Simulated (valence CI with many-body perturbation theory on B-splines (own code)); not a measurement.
Forbidden lines of Md19+

Calculated by relativistic CI+MBPT: four valence electrons over a frozen Dirac-Fock core [Xe] 4f14 5d10, a basis of 8 s, 8 p, 9 d, 9 f, 6 g, 3 h, 2 i functions for each j, with the one-electron correlation potential Σ1, the two-electron term Σ2, the three-electron term Σ3, Breit, model QED; selected CI, second order for the rest (own B-spline code, finite nucleus).

No measured spectrum was set against this ion. As an estimate, terms of the open shell hold to a few per cent of their energy, and close levels can change places; configurations with another count of f electrons can be misplaced by thousands of cm⁻¹. Core correlation moves these levels by up to 26000 cm⁻¹, and in measured spectra 5 to 20 % of such shifts remained as error; rates that hang on mixing are uncertain with them.

Lines 1 to 50 of 59 in falling wavelength, among levels below 249150 cm⁻¹, chosen from the decays that carry over 1 % of a level's rate. Wavelengths and rates use the calculated energies, so an error of 2000 cm⁻¹ moves a line at 971.2 nm by 19 % and its rate by three times that or more. Electric multipoles are in the length gauge, E1 and E2 with the static RPA response of the core. S is in atomic units (e²a₀⁴ for E2 and M2, e²a₀⁶ for E3), for M1 in squared Bohr magnetons. Weak lines are less certain than strong ones. Lines between different terms over intervals too small for the method are left out, as are lines whose strength nearly cancels.

Levels are named by their leading jj configuration (3d3/2^4 stands for four electrons in 3d with j = 3/2), which in mixed levels can hold well under half, so a name can repeat and another be missing. Letters in brackets count levels of one name in rising energy.

| λ vac (nm) | Upper | Lower | Type | A (s⁻¹) | S (a.u.) |
| --- | --- | --- | --- | --- | --- |
| 1257 | (5f5/2 5f7/2 6s^2) J=1 | (5f5/2 5f7/2 6s^2) J=2 | M1 | 4.91e+00 | 1.09e+00 |
| 971.2 | (5f5/2^2 6s^2) J=2 | (5f5/2^2 6s^2) J=4 | E2 | 7.09e-04 | 2.73e-01 |
| 942.1 | (5f5/2^2 5f7/2 6s) J=8 [a] | (5f5/2^2 5f7/2 6s) J=7 [a] | M1 | 3.60e+01 | 1.90e+01 |
| 870.1 | (5f5/2^2 5f7/2 6s) J=8 [b] | (5f5/2^2 5f7/2 6s) J=7 [b] | M1 | 2.42e+01 | 1.01e+01 |
| 603.4 | (5f5/2 5f7/2 6s^2) J=2 | (5f5/2 5f7/2 6s^2) J=3 | M1 | 3.04e+01 | 1.24e+00 |
| 601.3 | (5f5/2 5f7/2 6s^2) J=1 | (5f5/2^2 6s^2) J=0 | M1 | 6.91e+01 | 1.67e+00 |
| 560.3 | (5f5/2 5f7/2 6s^2) J=6 | (5f5/2 5f7/2 6s^2) J=5 | M1 | 9.23e+01 | 7.83e+00 |
| 467.3 | (5f7/2 6s^2 6p1/2) J=3 | (5f5/2 6s^2 6p1/2) J=2 | M1 | 1.08e+02 | 2.87e+00 |
| 457.4 | (5f7/2^2 6s^2) J=6 | (5f5/2 5f7/2 6s^2) J=6 | M1 | 6.65e+01 | 3.07e+00 |
| 454.1 | (5f5/2 6s^2 6p1/2) J=2 | (5f7/2^2 6s^2) J=2 | M1 | 5.84e+00 | 1.01e-01 |
| 453.6 | (5f7/2^2 6s^2) J=2 | (5f5/2 5f7/2 6s^2) J=1 | M1 | 7.81e+01 | 1.35e+00 |
| 446.7 | (5f5/2 5f7/2 6s^2) J=3 | (5f5/2^2 6s^2) J=2 | M1 | 2.22e+02 | 5.13e+00 |
| 444.5 | (5f5/2^2 5f7/2 6s) J=8 [b] | (5f5/2^2 5f7/2 6s) J=8 [a] | M1 | 1.34e+02 | 7.44e+00 |
| 381.4 | (5f5/2 5f7/2 6s^2) J=5 | (5f5/2^2 6s^2) J=4 | M1 | 3.98e+02 | 9.01e+00 |
| 359.9 | (5f5/2 6s^2 6p1/2) J=3 | (5f7/2^2 6s^2) J=4 | M1 | 1.47e+00 | 1.78e-02 |
| 344.7 | (5f7/2^2 6s^2) J=4 | (5f5/2 5f7/2 6s^2) J=3 | M1 | 2.84e+02 | 3.88e+00 |
| 340.3 | (5f7/2^2 6s^2) J=4 | (5f5/2 5f7/2 6s^2) J=4 | M1 | 2.44e+02 | 3.21e+00 |
| 333.3 | (5f7/2^2 6s^2) J=2 | (5f5/2 5f7/2 6s^2) J=2 | M1 | 3.29e+02 | 2.26e+00 |
| 330.2 | (5f5/2^2 6s^2) J=0 | (5f5/2^2 6s^2) J=2 | E2 | 6.13e-01 | 2.15e-01 |
| 309.5 | (5f5/2 5f7/2 6s^2) J=4 | (5f5/2^2 6s^2) J=4 | M1 | 1.42e+02 | 1.41e+00 |
| 306.0 | (5f5/2 5f7/2 6s^2) J=3 | (5f5/2^2 6s^2) J=4 | M1 | 1.43e+01 | 1.06e-01 |
| 302.0 | (5f5/2^2 5f7/2 6s) J=8 [b] | (5f5/2^2 5f7/2 6s) J=7 [a] | M1 | 1.69e+02 | 2.93e+00 |
| 301.2 | (5f7/2 6s^2 6p1/2) J=3 | (5f5/2 6s^2 6p1/2) J=3 | M1 | 2.07e+01 | 1.47e-01 |
| 281.9 | (5f7/2^2 6s^2) J=4 | (5f5/2 5f7/2 6s^2) J=5 | M1 | 3.97e+01 | 2.97e-01 |
| 264.0 | (5f7/2 6s^2 6p1/2) J=4 | (5f5/2 6s^2 6p1/2) J=3 | M1 | 6.39e+02 | 3.92e+00 |
| 256.7 | (5f5/2 5f7/2 6s^2) J=2 | (5f5/2^2 6s^2) J=2 | M1 | 2.83e+02 | 8.87e-01 |
| 251.8 | (5f7/2^2 6s^2) J=6 | (5f5/2 5f7/2 6s^2) J=5 | M1 | 3.94e+02 | 3.03e+00 |
| 230.3 | (5f7/2 6s^2 6p1/2) J=3 | (5f7/2^2 6s^2) J=2 | M1 | 3.74e+01 | 1.19e-01 |
| 226.9 | (5f5/2 6s^2 6p1/2) J=2 | (5f5/2 5f7/2 6s^2) J=1 | M1 | 1.05e+01 | 2.26e-02 |
| 214.7 | (5f7/2^2 6s^2) J=2 | (5f5/2 5f7/2 6s^2) J=3 | M1 | 1.65e+02 | 3.03e-01 |
| 213.1 | (5f5/2 5f7/2 6s^2) J=1 | (5f5/2^2 6s^2) J=2 | M1 | 4.61e+01 | 4.97e-02 |
| 192.2 | (5f5/2 6s^2 6p1/2) J=2 | (5f5/2 5f7/2 6s^2) J=2 | M1 | 1.38e+01 | 1.81e-02 |
| 176.1 | (5f5/2 6s^2 6p1/2) J=3 | (5f5/2 5f7/2 6s^2) J=3 | M1 | 4.78e+00 | 6.76e-03 |
| 174.9 | (5f5/2 6s^2 6p1/2) J=3 | (5f5/2 5f7/2 6s^2) J=4 | M1 | 7.48e+00 | 1.04e-02 |
| 169.3 | (5f7/2^2 6s^2) J=0 | (5f5/2 5f7/2 6s^2) J=1 | M1 | 1.85e+03 | 3.33e-01 |
| 164.0 | (5f7/2 6s^2 6p1/2) J=3 | (5f7/2^2 6s^2) J=4 | M1 | 1.17e+01 | 1.33e-02 |
| 152.7 | (5f7/2 6s^2 6p1/2) J=3 | (5f5/2 5f7/2 6s^2) J=1 | E2 | 5.49e+00 | 2.85e-01 |
| 152.3 | (5f7/2 6s^2 6p1/2) J=4 | (5f7/2^2 6s^2) J=4 | M1 | 9.61e+00 | 1.13e-02 |
| 145.8 | (5f5/2 6s^2 6p1/2) J=2 | (5f5/2 5f7/2 6s^2) J=3 | M1 | 7.82e+00 | 4.49e-03 |
| 136.2 | (5f7/2 6s^2 6p1/2) J=3 | (5f5/2 5f7/2 6s^2) J=2 | M1 | 2.70e+01 | 1.77e-02 |
| 136.2 | (5f7/2 6s^2 6p1/2) J=3 | (5f5/2 5f7/2 6s^2) J=2 | E2 | 1.25e+01 | 3.67e-01 |
| 126.3 | (5f5/2 6s^2 6p1/2) J=3 | (5f5/2^2 6s^2) J=2 | E2 | 9.28e+00 | 1.86e-01 |
| 126.3 | (5f5/2 6s^2 6p1/2) J=3 | (5f5/2^2 6s^2) J=2 | M1 | 3.01e+00 | 1.57e-03 |
| 120.1 | (5f7/2 6s^2 6p1/2) J=4 | (5f5/2 5f7/2 6s^2) J=6 | E2 | 4.18e+01 | 8.38e-01 |
| 111.8 | (5f5/2 6s^2 6p1/2) J=3 | (5f5/2^2 6s^2) J=4 | E2 | 1.02e+02 | 1.11e+00 |
| 111.8 | (5f5/2 6s^2 6p1/2) J=3 | (5f5/2^2 6s^2) J=4 | M1 | 4.90e+00 | 1.77e-03 |
| 111.1 | (5f7/2 6s^2 6p1/2) J=3 | (5f5/2 5f7/2 6s^2) J=3 | E2 | 4.11e+01 | 4.35e-01 |
| 110.7 | (5f7/2 6s^2 6p1/2) J=3 | (5f5/2 5f7/2 6s^2) J=4 | E2 | 4.22e+01 | 4.37e-01 |
| 109.9 | (5f5/2 6s^2 6p1/2) J=2 | (5f5/2^2 6s^2) J=2 | E2 | 7.64e+01 | 5.47e-01 |
| 105.6 | (5f7/2 6s^2 6p1/2) J=4 | (5f5/2 5f7/2 6s^2) J=3 | E2 | 1.53e+01 | 1.61e-01 |

The calculation behind this took 7.3 min of wall time on one thread of Arm Neoverse V1. The host was shared, so the time is rough.
